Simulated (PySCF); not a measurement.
Isomers of C5H6N2O2.

All values: PBE0/pcSseg-1 (PySCF) at GFN2-xTB geometries, gas phase, one conformer each.

Question: Rank by the highest IAO charge on any atom, highest value first.
A. `[CH3:1][O:2][C:3](=[O:4])[c:5]1[cH:6][cH:7][nH:8][n:9]1` with C1–O2–C3–O4 0°, O2–C3–C5–C6 180°
B. `[CH:1]#[C:2][CH:3]([C:4]([NH2:5])=[O:6])[C:7]([NH2:8])=[O:9]` with C2–C3–C4–N5 63°, C3–C4–N5–H 175° and 16°, C2–C3–C7–N8 115°, C3–C7–N8–H -179° and 0°
C. `[CH3:1][C:2](=[O:3])[c:4]1[n:5][n:6][c:7]([CH3:8])[o:9]1` with C1–C2–C4–N5 0°
D. `[O:1]=[CH:2][O:3][CH2:4][n:5]1[cH:6][cH:7][cH:8][n:9]1` with O1–C2–O3–C4 -1°, C2–O3–C4–N5 -87°, O3–C4–N5–C6 81°

Answer: A (+0.511 e), B (+0.455 e), D (+0.406 e), C (+0.372 e).

Question: Rank by dipole moment, lowest first.
A. `[CH3:1][C:2](=[O:3])[c:4]1[n:5][n:6][c:7]([CH3:8])[o:9]1` with C1–C2–C4–N5 0°
B. `[O:1]=[CH:2][O:3][CH2:4][n:5]1[cH:6][cH:7][cH:8][n:9]1` with O1–C2–O3–C4 -1°, C2–O3–C4–N5 -87°, O3–C4–N5–C6 81°
C. `[CH3:1][C:2](=[O:3])[c:4]1[n:5][o:6][c:7]([CH3:8])[n:9]1` with C1–C2–C4–N5 180°
D. `[CH3:1][c:2]1[cH:3][nH:4][c:5]([C:6](=[O:7])[OH:8])[n:9]1` with N4–C5–C6–O7 0°, C5–C6–O8–H 180°
E. `[CH3:1][n:2]1[n:3][c:4]([OH:5])[cH:6][cH:7][c:8]1=[O:9]` with N3–C4–O5–H 0°
F. `[CH:1]#[C:2][CH:3]([C:4]([NH2:5])=[O:6])[C:7]([NH2:8])=[O:9]` with C2–C3–C4–N5 63°, C3–C4–N5–H 175° and 16°, C2–C3–C7–N8 115°, C3–C7–N8–H -179° and 0°

Answer: B (0.59 D), A (1.76 D), D (2.26 D), E (2.92 D), F (3.08 D), C (5.00 D).

Question: Rank by LUMO energy, lowest first.
A. `[CH3:1][O:2][C:3](=[O:4])[c:5]1[cH:6][cH:7][nH:8][n:9]1` with C1–O2–C3–O4 0°, O2–C3–C5–C6 180°
B. `[CH:1]#[C:2][CH:3]([C:4]([NH2:5])=[O:6])[C:7]([NH2:8])=[O:9]` with C2–C3–C4–N5 63°, C3–C4–N5–H 175° and 16°, C2–C3–C7–N8 115°, C3–C7–N8–H -179° and 0°
C. `[CH3:1][C:2](=[O:3])[c:4]1[n:5][n:6][c:7]([CH3:8])[o:9]1` with C1–C2–C4–N5 0°
D. `[CH3:1][C:2](=[O:3])[c:4]1[n:5][o:6][c:7]([CH3:8])[n:9]1` with C1–C2–C4–N5 180°
E. `[CH3:1][n:2]1[n:3][c:4]([OH:5])[cH:6][cH:7][c:8]1=[O:9]` with N3–C4–O5–H 0°
F. `[O:1]=[CH:2][O:3][CH2:4][n:5]1[cH:6][cH:7][cH:8][n:9]1` with O1–C2–O3–C4 -1°, C2–O3–C4–N5 -87°, O3–C4–N5–C6 81°

Answer: C (-2.17 eV), D (-1.94 eV), E (-1.77 eV), A (-0.73 eV), F (-0.29 eV), B (-0.09 eV).

All values together:

| SMILES | μ (D) | HOMO (eV) | LUMO (eV) | lowest IAO charge (e) | highest IAO charge (e) | lowest Hirshfeld charge (e) | highest Hirshfeld charge (e) |
| --- | --- | --- | --- | --- | --- | --- | --- |
| Cn1nc(O)ccc1=O | 2.92 | -6.50 | -1.77 | -0.522 (O) | +0.374 (H) | -0.307 (O) | +0.183 (H) |
| C#CC(C(N)=O)C(N)=O | 3.08 | -7.28 | -0.09 | -0.498 (N) | +0.455 (C) | -0.297 (O) | +0.186 (C) |
| CC(=O)c1noc(C)n1 | 5.00 | -7.75 | -1.94 | -0.478 (C) | +0.380 (C) | -0.218 (O) | +0.165 (C) |
| O=COCn1cccn1 | 0.59 | -7.41 | -0.29 | -0.450 (O) | +0.406 (C) | -0.242 (O) | +0.183 (C) |
| CC(=O)c1nnc(C)o1 | 1.76 | -7.95 | -2.17 | -0.478 (C) | +0.372 (C) | -0.227 (O) | +0.159 (C) |
| Cc1c[nH]c(C(=O)O)n1 | 2.26 | -6.89 | -1.16 | -0.496 (O) | +0.512 (C) | -0.292 (O) | +0.195 (C) |
| COC(=O)c1cc[nH]n1 | 3.06 | -7.63 | -0.73 | -0.477 (O) | +0.511 (C) | -0.265 (O) | +0.200 (C) |

Conformers: `[CH3:1][n:2]1[n:3][c:4]([OH:5])[cH:6][cH:7][c:8]1=[O:9]` with N3–C4–O5–H 0°; `[CH:1]#[C:2][CH:3]([C:4]([NH2:5])=[O:6])[C:7]([NH2:8])=[O:9]` with C2–C3–C4–N5 63°, C3–C4–N5–H 175° and 16°, C2–C3–C7–N8 115°, C3–C7–N8–H -179° and 0°; `[CH3:1][C:2](=[O:3])[c:4]1[n:5][o:6][c:7]([CH3:8])[n:9]1` with C1–C2–C4–N5 180°; `[O:1]=[CH:2][O:3][CH2:4][n:5]1[cH:6][cH:7][cH:8][n:9]1` with O1–C2–O3–C4 -1°, C2–O3–C4–N5 -87°, O3–C4–N5–C6 81°; `[CH3:1][C:2](=[O:3])[c:4]1[n:5][n:6][c:7]([CH3:8])[o:9]1` with C1–C2–C4–N5 0°; `[CH3:1][c:2]1[cH:3][nH:4][c:5]([C:6](=[O:7])[OH:8])[n:9]1` with N4–C5–C6–O7 0°, C5–C6–O8–H 180°; `[CH3:1][O:2][C:3](=[O:4])[c:5]1[cH:6][cH:7][nH:8][n:9]1` with C1–O2–C3–O4 0°, O2–C3–C5–C6 180°.

Time and hardware: 7 timed runs behind this (PBE0/pcSseg-1 NMR shielding; inputs of 15 atoms) needed 19 to 41 s of wall time each (median 27 s), on one thread of Arm Neoverse V1 (where recorded). Some hosts were shared with other jobs, which can slow a run.
